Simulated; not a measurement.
Input (r2SCAN0/def2-TZVPD):

Input:
```yaml
crystal:
  periodic: [false, false, false]
  atoms:
    - {symbol: C, position_ang: [3.09989660, 0.13785086, -0.06569247]}
    - {symbol: C, position_ang: [1.77203523, -0.42361974, 0.43360219]}
    - {symbol: C, position_ang: [0.56033676, 0.24159892, -0.21484918]}
    - {symbol: C, position_ang: [-0.77176404, -0.31428834, 0.28013825]}
    - {symbol: C, position_ang: [-1.97041679, 0.37219864, -0.36539470]}
    - {symbol: O, position_ang: [-3.19753990, -0.09119189, 0.00025006]}
    - {symbol: H, position_ang: [3.20289654, 0.00278646, -1.14511131]}
    - {symbol: H, position_ang: [3.94732311, -0.35550712, 0.41338313]}
    - {symbol: H, position_ang: [3.17703108, 1.20793982, 0.14156404]}
    - {symbol: H, position_ang: [1.70755933, -0.30411073, 1.51977759]}
    - {symbol: H, position_ang: [1.73370318, -1.50098511, 0.24395276]}
    - {symbol: H, position_ang: [0.62472991, 0.12275533, -1.30287064]}
    - {symbol: H, position_ang: [0.59993779, 1.32077606, -0.02627939]}
    - {symbol: H, position_ang: [-0.84732219, -0.19454139, 1.36486267]}
    - {symbol: H, position_ang: [-0.83392455, -1.38706645, 0.07763929]}
    - {symbol: H, position_ang: [-1.93290451, 0.26542618, -1.47037457]}
    - {symbol: H, position_ang: [-1.93923696, 1.46961980, -0.22536861]}
basis:
  gaussian:
    orbitals: def2-TZVPD
hamiltonian:
  xc: {name: r2SCAN0}
magnetization: {spin_polarized: true, initial_magnetization: 1}
output: {forces: true}
```

Output:

```
Functional definition: r2SCAN0
integrals: 0.30 GiB planned
1615 factors; their error is unknown
0.48 GiB of the device are held for the grids
2.03 GiB of device memory are held for the factors and their scratch space
mean field: 2.92 GiB planned
mean field evaluation 1: about -7396.8504 eV, gradient 4.8e1 eV
mean field evaluation 2: about -7396.2539 eV, gradient 4.9e1 eV
mean field evaluation 4: about -7407.6485 eV, gradient 2.4e0 eV
mean field evaluation 8: about -7407.6913 eV, gradient 1.2e-1 eV
mean field evaluation 16: about -7407.6550 eV, gradient 3.0e-2 eV
mean field evaluation 32: about -7407.6555 eV, gradient 1.6e-4 eV
mean field -7407.65545859 eV, -272.2263170138 hartree, gradient 5.6e-7 eV, S^2 0.756752; 2 other end points of the search recorded, 0 dependent functions left out
the calculation of the forces begins
reference -7407.65547739 eV, -272.2263177048 hartree; 25, 24 occupied and 299, 300 virtual orbitals, 1615 factors
Total energy: -7407.65547739 eV, -272.2263177048 hartree
Atom 0 at     3.099897     0.137851    -0.065692 Å, force    -0.118538    -0.027417     0.022625 eV/Å
Atom 1 at     1.772035    -0.423620     0.433602 Å, force    -0.004187     0.072671    -0.067152 eV/Å
Atom 2 at     0.560337     0.241599    -0.214849 Å, force    -0.018879    -0.059631     0.054500 eV/Å
Atom 3 at    -0.771764    -0.314288     0.280138 Å, force    -0.023858     0.062553    -0.034754 eV/Å
Atom 4 at    -1.970417     0.372199    -0.365395 Å, force     0.087636     0.056171    -0.135249 eV/Å
Atom 5 at    -3.197540    -0.091192     0.000250 Å, force     0.236171     0.058731    -0.028078 eV/Å
Atom 6 at     3.202897     0.002786    -1.145111 Å, force    -0.022633     0.012482     0.125665 eV/Å
Atom 7 at     3.947323    -0.355507     0.413383 Å, force    -0.107501     0.053640    -0.052307 eV/Å
Atom 8 at     3.177031     1.207940     0.141564 Å, force    -0.019803    -0.125086    -0.021413 eV/Å
Atom 9 at     1.707559    -0.304111     1.519778 Å, force     0.001996    -0.005957    -0.112455 eV/Å
Atom 10 at     1.733703    -1.500985     0.243953 Å, force    -0.000556     0.111583     0.013052 eV/Å
Atom 11 at     0.624730     0.122755    -1.302871 Å, force    -0.006839     0.005525     0.104694 eV/Å
Atom 12 at     0.599938     1.320776    -0.026279 Å, force    -0.005372    -0.103655    -0.010898 eV/Å
Atom 13 at    -0.847322    -0.194541     1.364863 Å, force     0.019300    -0.010673    -0.102186 eV/Å
Atom 14 at    -0.833925    -1.387066     0.077639 Å, force     0.011573     0.103767     0.015230 eV/Å
Atom 15 at    -1.932905     0.265426    -1.470375 Å, force    -0.014593    -0.018053     0.199146 eV/Å
Atom 16 at    -1.939237     1.469620    -0.225369 Å, force    -0.013917    -0.186651     0.029578 eV/Å
Dipole moment:     0.425074     0.118551    -0.106536 e Å
```

It need not be the lowest isomer of its formula.
